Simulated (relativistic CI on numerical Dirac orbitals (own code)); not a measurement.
# Line list: Forbidden lines, At¹⁰⁺

These numbers are calculated, not measured: Dirac-Coulomb-Breit CI, orbitals from a KLI potential per configuration, model QED (radiative potential, 1s self-energy scaled to tabulated hydrogen-like ionisation energies), unscaled Slater integrals (own radial code, finite nucleus).

Configurations in the expansion (outside the closed core [Kr] 4d10 4f14): 5s²5p⁶5d⁷, 5s²5p⁶5d⁶6s, 5s²5p⁶5d⁶5f, 5s²5p⁵5d⁸, 5s²5p⁶5d⁵6s², 5s²5p⁶5d⁶6p, 5s²5p⁶5d⁶5g, 5s²5p⁴5d⁹, 5s²5p⁶5d⁵6s6p, 5s5p⁶5d⁸, 5s²5p⁶5d⁶6d, 5s²5p⁶5d⁵6p², 5s²5p⁶5d⁶7s, 5s²5p⁶5d⁶7p, 5s²5p⁵5d⁶6s², 5p⁶5d⁹. Levels of other configurations are missing.

```csv
λ vac (Å),Lower,Upper,Type,A (s⁻¹),log gf
283.62,5s²5p⁶5d⁷ ⁴F9/2 [1],5s²5p⁶5d⁶6s ⁶D7/2 [22],E2,2.18e+05,-4.68
283.82,5s²5p⁶5d⁷ ⁴F9/2 [1],5s²5p⁶5d⁶6s ⁴P5/2 [21],E2,1.21e+05,-5.06
295.24,5s²5p⁶5d⁷ ⁴F9/2 [1],5s²5p⁶5d⁶6s ⁶D9/2 [20],E2,5.74e+04,-5.12
296.68,5s²5p⁶5d⁷ ²P3/2 [2],5s²5p⁶5d⁶6s ⁴P5/2 [21],E2,1.08e+04,-6.07
301.93,5s²5p⁶5d⁷ ²D5/2 [3],5s²5p⁶5d⁶6s ⁴P5/2 [21],E2,1.22e+04,-6.00
310.94,5s²5p⁶5d⁷ ⁴F7/2 [4],5s²5p⁶5d⁶6s ⁴P5/2 [21],E2,3.43e+03,-6.53
314.89,5s²5p⁶5d⁷ ²D5/2 [3],5s²5p⁶5d⁶6s ⁶D9/2 [20],E2,4.89e+03,-6.14
1245.1,5s²5p⁶5d⁷ ⁴P5/2 [6],5s²5p⁶5d⁷ ²D5/2 [18],M1,7.79e+02,-5.96
1569.6,5s²5p⁶5d⁷ ⁴F7/2 [4],5s²5p⁶5d⁷ ²F7/2 [17],M1,3.34e+02,-6.01
1824.1,5s²5p⁶5d⁷ ²F5/2 [11],5s²5p⁶5d⁷ ²D5/2 [18],M1,6.39e+02,-5.72
1955.2,5s²5p⁶5d⁷ ²D5/2 [12],5s²5p⁶5d⁷ ²D3/2 [19],M1,2.20e+03,-5.30
1993.5,5s²5p⁶5d⁷ ⁴P3/2 [13],5s²5p⁶5d⁷ ²D3/2 [19],M1,1.18e+03,-5.55
2001.2,5s²5p⁶5d⁷ ²G9/2 [7],5s²5p⁶5d⁷ ²F7/2 [17],M1,4.72e+02,-5.64
2248.9,5s²5p⁶5d⁷ ⁴F9/2 [1],5s²5p⁶5d⁷ ²G9/2 [7],M1,7.18e+02,-5.26
2259.1,5s²5p⁶5d⁷ ⁴F7/2 [4],5s²5p⁶5d⁷ ²D5/2 [12],M1,1.89e+03,-5.06
2275.3,5s²5p⁶5d⁷ ²G9/2 [7],5s²5p⁶5d⁷ ²H9/2 [15],M1,6.89e+02,-5.27
2957.8,5s²5p⁶5d⁷ ⁴F3/2 [5],5s²5p⁶5d⁷ ⁴P3/2 [13],M1,7.26e+02,-5.42
3140.9,5s²5p⁶5d⁷ ²H11/2 [9],5s²5p⁶5d⁷ ²H9/2 [15],M1,3.12e+02,-5.34
3162.9,5s²5p⁶5d⁷ ⁴P5/2 [6],5s²5p⁶5d⁷ ⁴P3/2 [13],M1,6.81e+02,-5.39
3254.3,5s²5p⁶5d⁷ ⁴F9/2 [1],5s²5p⁶5d⁷ ⁴F7/2 [4],M1,8.07e+02,-4.99
```

Terms are leading LS components. Brackets give the number of a level in order of energy, since labels repeat. The list gives strong lines, with weight on those to low levels, among the lowest 200 of 2754 levels, so that lines to higher ones, which can be the strongest, are missing. Levels whose partners in the same complex of configurations lie outside the list can be far off, and so can their lines. Rates are taken at the computed energies, electric ones in the length gauge.

At this charge energies of transitions that change n are usually good to better than 1 %, and those within a shell (Δn = 0) to a few per cent. Terms inside the open d or f shell come out 10 to 20 % too wide with unscaled integrals. Levels and lines within the n = 5 or 6 shells can be off by up to 10 % or somewhat more, and those that change n by about 2 %, since core polarisation is missing.

LS names give the leading component of a level, which can be under half, so a name can repeat, a term be missing and a line seem to break the LS rules.

The calculation behind this needed 3.7 s of wall time on one thread (processor not recorded).
